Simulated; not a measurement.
The B1–Cl4 bond of BClH2 (SMILES BCl) is stretched (multiplicity 1, the rest rigid).
Geometry at rest (charge 0, multiplicity 1):
```xyz
4

B     -0.017    -0.399    -1.118
H     -1.066    -0.490    -1.663
H      1.016    -0.683    -1.625
Cl     0.008     0.186     0.522
```

Correlated levels freeze the cores.

The values were computed with Gaussian orbitals. Values without a source in brackets are computed.

FIC-MRCISD+Q on CASSCF(6,4)/cc-pV(T+d)Z, total energies (hartree):

| R (Å) | CASSCF | MRCISD | weight c² of the reference |
|---|---|---|---|
| 1.742 | -485.411097 | -485.699927 | 0.90271 |
| 3.049 | -485.275295 | -485.548793 | 0.90169 |
| 5.575 | -485.238851 | -485.505507 | 0.90447 |

Q: Add the Davidson correction (E_MRCISD − E_CASSCF)(1 − c²)/c² and give the energies above the first point at the three levels.

A: 
Corrections (hartree): -0.031129, -0.029817, -0.028166. Above the first point (kcal/mol):
- R = 3.049 Å: CASSCF 85.2, MRCISD 94.8, with the correction 95.7
- R = 5.575 Å: CASSCF 108.1, MRCISD 122.0, with the correction 123.9

Doubts at one or more of the structures used: active orbitals that take no part (FIC-MRCISD+Q on CASSCF(6,4)/cc-pV(T+d)Z).
